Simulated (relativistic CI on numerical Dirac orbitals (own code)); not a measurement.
Energy levels of Lr55+

Method of calculation: Dirac-Coulomb-Breit CI, orbitals from a KLI potential per configuration, QED by a radiative potential, unscaled Slater integrals (own radial code, finite nucleus).

Configurations in the expansion (outside the closed core [Ar] 3d10): 4s²4p⁶4d¹⁰4f², 4s²4p⁶4d⁹4f³, 4s²4p⁵4d¹⁰4f³, 4s²4p⁶4d¹⁰4f5s, 4s²4p⁶4d¹⁰4f5p, 4s4p⁶4d¹⁰4f³, 4s²4p⁶4d¹⁰5s², 4s²4p⁶4d⁹4f²5s, 4s²4p⁶4d¹⁰5s5p, 4s²4p⁶4d¹⁰4f5d, 4s²4p⁶4d⁹4f²5p, 4s²4p⁶4d¹⁰4f5f, 4s²4p⁶4d¹⁰4f5g, 4s²4p⁶4d¹⁰5p5d, 4s²4p⁶4d¹⁰4f6s, 4s²4p⁵4d¹⁰4f²5s, 4s²4p⁶4d¹⁰4f6p, 4s²4p⁶4d¹⁰4f6f, 4s4p⁶4d¹⁰4f²5s, 4s²4p⁶4d¹⁰4f7p, 4s²4p⁶4d¹⁰4f7f, 4s²4p⁶4d¹⁰5p², 4s²4p⁶4d⁹5s5p², 4s²4p⁶4d¹⁰5s5d, 4s²4p⁶4d⁹5s²5d, 4p⁶4d¹⁰4f⁴, 4p⁶4d⁹4f⁵, 4p⁵4d¹⁰4f⁵, 4p⁶4d⁹4f⁴5s, 4s²4p⁶4d¹⁰5d², 4s²4p⁶4d⁹5s5d². Double excitations out of closed p, d and f shells are left out; levels of such configurations are missing from the list, as are those of other unlisted configurations, and high levels can miss mixing partners. These lack a partner that the ground configuration has and come out too high: 4s²4p⁶4d⁹4f²5p, 4s²4p⁵4d¹⁰4f²5s.

The lowest level is 4s²4p⁶4d¹⁰4f² ³H4, with 79 % of that term; Hund's rules for 4s²4p⁶4d¹⁰4f² give ³H with J = 4, in agreement.

```tsv
No.	Configuration	Term	J	E (Ry)	%	Next component (%)	Landé g
1	4s²4p⁶4d¹⁰4f²	³H	4	0.0000	79	19 ¹G	0.838
2	4s²4p⁶4d¹⁰4f²	³F	2	0.4213	67	29 ¹D	0.790
3	4s²4p⁶4d¹⁰4f²	³P	0	1.5391	72	28 ¹S	
4	4s²4p⁶4d¹⁰4f²	³H	5	2.0576	100		1.025
5	4s²4p⁶4d¹⁰4f²	¹G	4	2.2681	43	39 ³F	1.052
6	4s²4p⁶4d¹⁰4f²	³F	3	2.3020	100		1.075
7	4s²4p⁶4d¹⁰4f²	¹I	6	2.7989	67	33 ³H	1.046
8	4s²4p⁶4d¹⁰4f²	³P	2	2.8455	51	25 ³F	1.161
9	4s²4p⁶4d¹⁰4f²	³P	1	3.1587	100		1.493
10	4s²4p⁶4d¹⁰4f²	³H	6	4.3926	67	33 ¹I	1.103
11	4s²4p⁶4d¹⁰4f²	³F	4	4.4342	59	38 ¹G	1.133
12	4s²4p⁶4d¹⁰4f²	¹D	2	5.0563	47	45 ³P	1.189
13	4s²4p⁶4d¹⁰4f²	¹S	0	6.2087	72	28 ³P	
14	4d⁹4f³(4I°)	⁵H°	4	25.4374	24	22 ³G°	0.917
15	4d⁹4f³(4I°)	⁵H°	3	25.5178	37	23 ³G°	0.746
16	4d⁹4f³(4I°)	⁵G°	2	25.6030	68	28 ³F°	0.453
17	4d⁹4f³(2H°)	³H°	5	25.6787	22	21 ⁵I°	0.935
18	4d⁹4f³(4I°)	³L°	7	25.8762	35	20 ³K°	0.950
19	4d⁹4f³(4I°)	³K°	6	25.8817	24	22 ³I°	0.944
20	4d⁹4f³(2D°)	³D°	2	25.9326	28	18 ³P°	1.147
21	4d⁹4f³(2D°)	³P°	1	26.0961	26	23 ⁵D°	1.219
22	4d⁹4f³(2D°)	³G°	4	26.2725	26	18 ³F°	1.033
23	4d⁹4f³(2D°)	³F°	3	26.4315	25	23 ³D°	1.100
24	4d⁹4f³(4G°)	⁵D°	0	26.6133	54	41 ³P°	
25	4d⁹4f³(2F°)	³F°	3	27.0080	22	21 ⁵G°	1.024
26	4d⁹4f³(2F°)	³H°	5	27.0754	25	17 ³I°	1.008
27	4d⁹4f³(2F°)	³P°	1	27.1532	23	22 ⁵D°	1.394
28	4d⁹4f³(2F°)	³D°	2	27.2565	21	17 ⁵F°	1.089
29	4d⁹4f³(4I°)	⁵H°	5	27.3381	39	18 ⁵G°	1.081
30	4d⁹4f³(2F°)	³G°	4	27.3450	21	20 ³H°	1.008
31	4d⁹4f³(2G°)	³F°	4	27.5236	21	16 ⁵D°	1.162
32	4d⁹4f³(4I°)	⁵I°	6	27.5684	37	24 ⁵H°	1.090
33	4d⁹4f³(4F°)	⁵D°	3	27.5837	24	18 ⁵G°	1.150
34	4d⁹4f³(4I°)	⁵L°	8	27.5966	47	28 ³L°	1.048
35	4d⁹4f³(2K°)	³H°	4	27.6133	37	31 ⁵G°	0.968
36	4d⁹4f³(4I°)	⁵G°	3	27.6169	38	20 ³G°	1.011
37	4d⁹4f³(4I°)	⁵K°	7	27.6892	42	17 ³I°	1.062
38	4d⁹4f³(4I°)	³I°	5	27.8158	31	24 ³G°	1.024
39	4d⁹4f³(4G°)	⁵D°	2	27.8806	33	21 ⁵P°	1.527
40	4d⁹4f³(2G°)	³F°	3	27.9263	32	20 ³D°	1.029
41	4d⁹4f³(2K°)	³H°	4	27.9514	27	22 ¹G°	1.017
42	4d⁹4f³(2K°)	³M°	9	27.9775	33	22 ⁵L°	1.054
43	4d⁹4f³(4F°)	⁵G°	5	27.9810	30	21 ³H°	1.133
44	4d⁹4f³(2G°)	³H°	6	28.0007	31	24 ³K°	1.046
45	4d⁹4f³(4F°)	³F°	2	28.0354	27	16 ⁵S°	1.206
46	4d⁹4f³(2K°)	³H°	5	28.0898	25	25 ³I°	1.045
47	4d⁹4f³(4S°)	⁵D°	4	28.0953	25	24 ³F°	1.224
48	4d⁹4f³(4I°)	³L°	7	28.1090	32	31 ³I°	1.034
49	4d⁹4f³(2K°)	³M°	10	28.1091	40	27 ³N°	1.054
50	4d⁹4f³(2H°)	³F°	2	28.1634	31	26 ⁵G°	0.791
51	4d⁹4f³(2K°)	³I°	6	28.1699	28	23 ³K°	1.046
52	4d⁹4f³(2G°)	³I°	7	28.1854	40	28 ³K°	1.107
53	4d⁹4f³(4G°)	⁵D°	1	28.2002	33	32 ³D°	1.033
54	4d⁹4f³(4D°)	³P°	0	28.2366	47	34 ⁵D°	
55	4d⁹4f³(2K°)	¹I°	6	28.2629	24	20 ³H°	1.048
56	4d⁹4f³(2K°)	³L°	8	28.2729	34	34 ³K°	1.073
57	4d⁹4f³(4F°)	³H°	4	28.3018	29	25 ³F°	1.055
58	4d⁹4f³(4F°)	³G°	3	28.3524	23	19 ³D°	1.068
59	4d⁹4f³(4S°)	³D°	2	28.4155	30	21 ¹D°	1.179
60	4d⁹4f³(4F°)	⁵H°	6	28.4418	24	23 ³I°	1.065
61	4d⁹4f³(4F°)	³H°	5	28.5196	28	20 ¹H°	1.012
62	4d⁹4f³(4F°)	³F°	2	28.5587	40	19 ³D°	0.828
63	4d⁹4f³(2K°)	¹L°	8	28.5972	31	24 ³K°	1.041
64	4d⁹4f³(2G°)	³D°	1	28.6460	49	22 ⁵D°	1.030
65	4d⁹4f³(2I°)	³G°	3	28.6942	38	14 ¹F°	0.992
66	4d⁹4f³(2D°)	³S°	1	28.7051	27	19 ⁵D°	1.529
67	4d⁹4f³(2I°)	³H°	4	28.7294	27	19 ³G°	1.027
68	4d⁹4f³(4G°)	⁵I°	6	28.7416	38	28 ³I°	1.065
69	4d⁹4f³(4G°)	⁵D°	0	28.7773	57	26 ³P°	
70	4s²4p⁶4d⁹4f³	⁵F°	4	28.8265	18	17 ⁵G°	1.119
```

Energies count from the lowest computed level; ° marks odd parity. Percentages are summed over parent terms; the parents shown are those of the largest component, closed shells are left out there.

The mean weight of the leading LS term, summed over parents, in these 70 levels is 39 %, and that of the leading jj configuration (from the same eigenvectors) 96 %, so jj coupling describes them better and the LS labels are nominal.

At this charge energies of transitions that change n are usually good to better than 1 %, and those within a shell (Δn = 0) to a few per cent.

LS names give the leading component of a level, which can be under half, so a name can repeat, a term be missing and a line seem to break the LS rules.

The calculation behind this took 9.9 s (wall time) on one thread of Arm Neoverse V1. The host was shared with other jobs, which can slow a run.
